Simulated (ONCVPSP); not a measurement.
# What one change does to a pseudopotential (Fr (Z = 87), ONCV)

* Element: Fr
* Generator: ONCVPSP 4.0.1
* Type: optimised norm-conserving Vanderbilt (ONCV)
* Functional: PBEsol
* Relativity: scalar-relativistic
* Frozen core: [Xe] 4f14 5d10
* Valence charge: 9
* Reference configuration: 6s2 6p6 7s1
* Partial waves: 6s+7s: rc 3.35 bohr, ncon 4, nbas 7, qcut 3.7 1/bohr, 2 projectors; 6p: rc 2.15 bohr, ncon 4, nbas 7, qcut 4.1 1/bohr, 2 projectors, debl 0.8 Ha; d scattering state at 0.03 Ha: rc 3.20 bohr, ncon 4, nbas 9, qcut 3 1/bohr, 2 projectors, debl 2 Ha
* Local potential: polynomial inside 1.60 bohr (lpopt 5, dvloc0 6 Ha)
* Core correction: polynomial model core, fcfact 0.3

In the d channel the program set the typed energies aside and used 0.050, 2.050 Ha.

All-electron outer shells of the reference configuration (PBEsol, scalar-relativistic, ld1.x):

```json
{"shell": "6s", "level (eV)": "-28.53", "outermost node (bohr)": "0.88", "outermost maximum (bohr)": "1.58"}
{"shell": "6p", "level (eV)": "-12.24", "outermost node (bohr)": "1.01", "outermost maximum (bohr)": "1.93"}
{"shell": "7s", "level (eV)": "-2.17", "outermost node (bohr)": "2.12", "outermost maximum (bohr)": "4.58"}
```

Change: s: rc 3.66.

Cutoffs: the cutoffs (Ha) at which the residual kinetic energy of the hardest occupied pseudo-wave falls to 1 and 0.1 mHa per electron; they do not see the model core or the augmentation charge, which bear on the density cutoff. Errors are all-electron minus pseudo energies relative to the spin-unpolarised reference configuration.

**Question.** What does the change do?

**Answer.** The potential gets neither clearly harder nor softer (9.1 Ha and 27 Ha → 9.1 Ha and 27 Ha); the p channel sets the loose cutoff, while the largest relative change is in s, which becomes softer; the errors of the 4 common tests hardly move; neither file shows a bound ghost.

| quantity | base | changed |
| --- | --- | --- |
| cutoff, loose | 9.1 Ha | 9.1 Ha |
| cutoff, tight | 27 Ha | 27 Ha |
| loose cutoff by channel | s 2.9 Ha, p 9.1 Ha | s 2.2 Ha, p 9.1 Ha |
| bound ghosts | none | none |
| GHOST(+) flags under 300 eV | s at 52.2 eV | s at 43.5 eV |
| error for 6s2 6p6 7s0, meV [ΔE 3.97 eV] | -1.1 | -1.2 |
| error for 6s2 6p6 7s0.5, meV [ΔE 1.52 eV] | -0.2 | -0.2 |
| error for 6s2 6p6 7s0 7p1, meV [ΔE 1.59 eV] | -0.6 | -0.7 |
| error for 6s2 6p5 7s1, meV [ΔE 16.32 eV] | -13 | -13 |
| p: phases at 2.19 bohr within 0.05 rad from the reference energy up to (Ha; the scan ends near 5) | 2.8 | 2.8 |
| d: phases at 3.25 bohr within 0.05 rad from the reference energy up to (Ha; the scan ends near 5) | n/a | n/a |
| rms error of d²Exc/dni dnj with the model core, mHa | 1.56 | 1.65 |

Time and hardware: of two timed runs behind this, the shorter took 4.5 s of wall time and the longer 4.6 s, on one thread (processor not recorded).
